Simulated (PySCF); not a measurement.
Choosing a molecule for a target property.

Species are written as SMILES; each is one conformer at its optimised geometry, gas phase, non-relativistic unless stated; the electronic structure was computed with PySCF and density fitting.

Dipoles, sizes and rotational constants follow the conformer. The torsions of the flexible species, by atom-mapped SMILES:
- `[CH3:1][Se:2][CH2:3][CH:4]([CH3:5])[CH3:6]`: C1–Se2–C3–C4 -176°, Se2–C3–C4–C5 173°
- `[CH3:1]/[CH:2]=[CH:3]\[P@H:4](=[O:5])[CH2:6][CH2:7][C:8]#[N:9]`: C2–C3–P4–O5 -161°, C3–P4–C6–C7 173°, P4–C6–C7–C8 72°
- `[CH3:1][N:2]([SiH3:3])[CH2:4][CH2:5][C:6]#[N:7]`: C1–N2–C4–C5 80°, N2–C4–C5–C6 -69°
- `[CH3:1][O:2][C:3](=[O:4])[SiH:5]1[NH:6][SiH2:7][NH:8]1`: C1–O2–C3–O4 0°, O2–C3–Si5–N6 -56°

(1) Wanted: electronic spatial extent ⟨r²⟩ about the centre of nuclear charge between 1200 bohr² and 1400 bohr² (CAM-B3LYP/def2-SVPD) and HOMO–LUMO gap below 8.4 eV (CAM-B3LYP/def2-SVPD), at PBE0-D3(BJ)/def2-SVP geometries. Which candidate meets both?
A. `C[Se]CC(C)C`
B. `CN([SiH3])CCC#N`
C. `COC(=O)[SiH]1N[SiH2]N1`
D. `C/C=C\[P@H](=O)CCC#N`

Answers

(1) A. Computed values:
```csv
species,electronic spatial extent ⟨r²⟩ about the centre of nuclear charge,HOMO–LUMO gap
CN([SiH3])CCC#N,1144 bohr²,8.86 eV
C[Se]CC(C)C,1228 bohr²,8.18 eV
COC(=O)[SiH]1N[SiH2]N1,1538 bohr²,8.59 eV
C/C=C\[P@H](=O)CCC#N,1726 bohr²,9.36 eV
```

Cost: 4 timed runs behind this (TDDFT CAM-B3LYP/def2-SVPD; inputs of 16 to 19 atoms) took 26 s to 7.2 min of wall time each, on one thread of AMD EPYC 9R45 or Arm Neoverse V2. The hosts were shared with other jobs, which can slow a run.
